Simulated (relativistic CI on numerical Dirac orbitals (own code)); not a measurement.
What each ingredient does to the levels of Fr LXXXVI

Base calculation: Dirac-Coulomb-Breit CI, KLI orbitals optimised for each configuration, model QED (radiative potential, 1s self-energy scaled to tabulated hydrogen-like ionisation energies), unscaled Slater integrals.

Configurations in the expansion: 1s2, 1s.2s, 1s.2p, 1s.3s, 1s.3p, 1s.3d, 1s.4s, 1s.4p, 1s.4d, 1s.4f, 1s.5s, 1s.5p, 1s.5d, 1s.5f, 1s.5g, 1s.6s, 1s.6p, 1s.6d, 2s2. Levels of other configurations are missing.

Variants: (1) valence Slater integrals scaled by 0.9; (2) QED terms removed. Shifts of the energy above 1s2 1S_0, in eV, for the lowest level and the first level of each name with at least 55 % of one term (blank where a level changes its place among those of its configuration and J or its character, or is not in the variant):

```
      Level    Base  Δ(1)  Δ(2)
   1s2 1S_0       0     0     0
 1s.2s 3S_1   84493    +4  +173
1s.2p 3P°_1   84633     0  +207
 1s.2s 1S_0   84714   -12  +173
1s.2p 3P°_0   84718    +2  +207
1s.2p 3P°_2   87972    +2  +205
1s.2p 1P°_1   88032    -3  +205
 1s.3s 3S_1  101204    +1  +202
1s.3p 3P°_1  101241     0  +212
1s.3p 3P°_0  101262    +1  +212
 1s.3s 1S_0  101263    -3  +202
1s.3p 3P°_2  102236    +1  +211
 1s.3d 3D_2  102245     0  +213
 1s.3d 3D_1  102252     0  +213
1s.3p 1P°_1  102255    -1  +211
 1s.3d 3D_3  102509     0  +213
 1s.3d 1D_2  102514     0  +213
 1s.4s 3S_1  106888     0  +209
1s.4p 3P°_1  106903     0  +213
1s.4p 3P°_0  106911     0  +213
 1s.4s 1S_0  106912    -1  +209
1s.4p 3P°_2  107318     0  +213
```

At this charge energies of transitions that change n are usually good to better than 1 %, and those within a shell (Δn = 0) to a few per cent.

Ionisation energy from the two ground configurations alone: base 113816 eV; QED terms removed 114030 eV. The NIST ASD value (theoretical) is 113822 eV.

LS names give the leading component of a level, which can be under half, so a name can repeat, a term be missing and a line seem to break the LS rules.

Timing: 3 timed runs behind this took 0.28 to 1.7 s of wall time each, on one thread (processor not recorded).
